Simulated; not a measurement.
The numbers below are computed, except where a source is named.
The einsteinium ion Es+, 98 electrons, occupied as [Rn] 5f11 7s1. Level of theory: scalar-relativistic Kohn-Sham, PW91, spin-unpolarised, spherical densities, point nucleus (a radial shooting solver on a logarithmic mesh with Libxc functionals).

Unscreened Slater integrals over Kohn-Sham orbitals (cm^-1).

| integral | value |
|---|---|
| F0(7s,7s) | 56063 |
| F0(7s,5f) | 71107 |
| G3(7s,5f) | 4049.9 |
| F0(7s,6p) | 68878 |
| G1(7s,6p) | 7333.7 |
| F0(7s,6s) | 70570 |
| G0(7s,6s) | 2603.2 |
| F0(5f,5f) | 175140 |
| F2(5f,5f) | 85369 |
| F4(5f,5f) | 55323 |
| F6(5f,5f) | 40486 |
| F0(5f,6p) | 137450 |
| F2(5f,6p) | 59494 |
| G2(5f,6p) | 39225 |
| G4(5f,6p) | 28666 |
| F0(5f,6s) | 161790 |
| G3(5f,6s) | 50117 |
| F0(6p,6p) | 121390 |
| F2(6p,6p) | 66027 |
| F0(6p,6s) | 134370 |
| G1(6p,6s) | 81045 |
| F0(6s,6s) | 154720 |

Derived for the open shells (J is the average intra-shell exchange parameter used in DFT+U). 5f: F4/F2 = 0.648, F6/F2 = 0.474, J = (286 F2 + 195 F4 + 250 F6)/6435 = 7044 cm^-1.

Run time: the calculation behind this took 0.2 s of wall time on one thread of Arm Neoverse V2. The host was shared with other jobs, which can slow a run.
